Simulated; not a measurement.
Reactions of C7H16, SMILES `CCC(CC)CC`.

Computed with an electronic-structure code on PBE0-D4/def2-TZVP structures; ΔE is electronic, products minus reactants. CCSD(T)/CBS is the MP2 limit (def2-TZVPP, def2-QZVPP) plus CCSD(T) − MP2 in def2-TZVPP, frozen cores. This one scheme is used for every species. Triplets are unrestricted, without spin–orbit coupling. For Ga outer-core shells are correlated without core-valence functions, which leaves a few kJ/mol of doubt a bond. Scalar relativity is left out up to krypton. Each species was taken in one conformer, which may not be the lowest.

```json
{"reaction": "`CCC(CC)CC` → `CCC(C)(C)CC`", "CCSD(T)/CBS(def2) (kJ/mol)": "?"}
{"reaction": "`CCC(CC)CC` → `CCC(C)CC` + `[CH2]` (triplet)", "CCSD(T)/CBS(def2) (kJ/mol)": "434"}
{"reaction": "`CCC(CC)CC` + `[NH]1[AlH][SiH2]1` → `C[N]1[AlH][SiH2]1` + `CCC(C)CC`", "CCSD(T)/CBS(def2) (kJ/mol)": "?"}
{"reaction": "`CCC(CC)CC` → `CCCCCCC`", "CCSD(T)/CBS(def2) (kJ/mol)": "-1"}
{"reaction": "`CCC(CC)CC` + H₂ → `CCCCC` + `CC`", "CCSD(T)/CBS(def2) (kJ/mol)": "-58"}
{"reaction": "`CCC(CC)CC` → `CCCC(C)CC`", "CCSD(T)/CBS(def2) (kJ/mol)": "-4"}
{"reaction": "`CCC(CC)CC` → `CC(C)C(C)(C)C`", "CCSD(T)/CBS(def2) (kJ/mol)": "?"}
{"reaction": "`CCC(CC)CC` + `C[O][Ga]([OH])[O]C` → `C[O][Ga]([O]C)[O]C` + `CCC(C)CC`", "CCSD(T)/CBS(def2) (kJ/mol)": "62"}
{"reaction": "`CCC(CC)CC` + H₂ → `CCC(C)CC` + CH₄", "CCSD(T)/CBS(def2) (kJ/mol)": "-69"}
{"reaction": "`CCC(CC)CC` → `CCCCC(C)C`", "CCSD(T)/CBS(def2) (kJ/mol)": "-7"}
```

Q: Fill in the missing values. (An estimate is asked.)

A: the program gave: `CCC(CC)CC` → `CCC(C)(C)CC`: -11.1 kJ/mol; `CCC(CC)CC` + `[NH]1[AlH][SiH2]1` → `C[N]1[AlH][SiH2]1` + `CCC(C)CC`: +32.0 kJ/mol; `CCC(CC)CC` → `CC(C)C(C)(C)C`: -11.9 kJ/mol.

Largest T1 diagnostic: 0.015, for `[NH]1[AlH][SiH2]1`.

Wall times of runs on species here (2 to 23 atoms): PBE0-D4/def2-TZVPP single point (16 runs), 0.05 to 10 s each on 2 to 3 threads, plus one NVIDIA H100 GPU for 10 of the runs; CCSD(T)/def2-TZVPP single point (16 runs), 0.1 s to 4.1 min each on 2 to 3 threads, plus one NVIDIA H100 GPU for 10 of the runs. They ran on AMD EPYC 7R13 or Arm Neoverse V1 (where recorded). Some hosts and some GPUs were shared with other jobs. The program was a development build.
